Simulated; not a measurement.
Input:

Input:
```yaml
crystal:
  periodic: [false, false, false]
  atoms:
    - {symbol: C, position_ang: [1.94648363, -0.21094909, 0.05212896]}
    - {symbol: C, position_ang: [0.59340743, -0.44803454, -0.30404180]}
    - {symbol: O, position_ang: [0.24700570, -1.33937389, -1.08778195]}
    - {symbol: C, position_ang: [-0.47635748, 0.46391506, 0.33099350]}
    - {symbol: O, position_ang: [-0.14710893, 1.33797494, 1.09831740]}
    - {symbol: C, position_ang: [-1.89632517, 0.18760559, -0.06571630]}
    - {symbol: H, position_ang: [2.71451270, -0.83692188, -0.37981553]}
    - {symbol: H, position_ang: [2.20490600, 0.57919755, 0.74119285]}
    - {symbol: H, position_ang: [-2.00287915, 0.27036074, -1.14923705]}
    - {symbol: H, position_ang: [-2.15917266, -0.84208561, 0.18501585]}
    - {symbol: H, position_ang: [-2.55979157, 0.88541867, 0.43837414]}
basis:
  gaussian:
    orbitals: def2-TZVP
hamiltonian:
  xc: {name: PBE0}
magnetization: {spin_polarized: true, initial_magnetization: 1}
```

Q: What final total energy does it print?

A: -305.59124 Eh (PBE0/def2-TZVP). The basis has 216 functions.

It need not be the lowest isomer of its formula.
